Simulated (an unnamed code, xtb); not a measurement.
One start relaxed at several levels (xtb for GFN2-xTB, else the unnamed code in def2-SVP with def2 ECPs; the unnamed code runs restricted): Sn(Et)4 (intended: SMILES C[CH2][Sn]([CH2]C)([CH2]C)[CH2]C), reference geometry (rough xTB geometry).

```xyz
29

C     -2.6977     1.1289     0.5918
C     -2.0707     0.2630    -0.4841
Sn     0.1293    -0.0611    -0.2194
C      0.8012     0.9788     1.6414
C      2.1682     0.5335     2.1234
C      1.2563     0.7593    -1.9708
C      0.3880     1.5082    -2.9628
C      0.5745    -2.2428    -0.0269
C     -0.3333    -2.9734     0.9437
H     -2.5831     0.6770     1.5740
H     -2.2414     2.1155     0.6143
H     -3.7627     1.2514     0.3963
H     -2.5531    -0.7124    -0.5030
H     -2.2243     0.7191    -1.4605
H      0.0587     0.8031     2.4187
H      0.8124     2.0485     1.4365
H      2.1670    -0.5225     2.3843
H      2.4561     1.1008     3.0093
H      2.9251     0.6935     1.3580
H      2.0288     1.4206    -1.5837
H      1.7559    -0.0692    -2.4690
H     -0.1227     2.3414    -2.4859
H      1.0022     1.9055    -3.7703
H     -0.3606     0.8516    -3.3983
H      0.4980    -2.6895    -1.0164
H      1.6114    -2.3367     0.2914
H     -0.2545    -2.5547     1.9441
H     -1.3721    -2.9112     0.6297
H     -0.0573    -4.0263     0.9942
```
Charge 0, spin multiplicity 1.

PBE started from a stationary point reached with GFN2-xTB; PBE0 started from a stationary point reached with GFN2-xTB. Bonds are judged by distance (1.2 times the sum of covalent radii, 1.32 for bridging hydrogen, 1.5 where pieces are held stiffly; atoms across a flat four-ring of two O, N, S or halogen bridges, and doubly bridged s-block atoms, are not joined).

```csv
level,first stationary point,lowering from it (kcal/mol),final structure,point group,C–C bonds (Å),C–Sn bonds (Å),C–H bonds (Å),lowest mode (cm⁻¹),"rough cost (core-s, shared machine)"
GFN2-xTB,minimum,0.0,same bonds,C1,1.516 to 1.517,2.233 to 2.236,1.087 to 1.090,23,-
PBE,very flat minimum (lowest mode 15 cm⁻¹; its symmetry is not resolved),0.0,same bonds,C1,1.531 to 1.532,2.200 to 2.203,1.110 to 1.112,15,2000 (from a pre-relaxed start)
PBE0,very flat minimum (lowest mode 20 cm⁻¹; its symmetry is not resolved),0.0,same bonds,C1,1.524,2.175 to 2.178,1.102 to 1.104,20,4000 (from a pre-relaxed start)
```
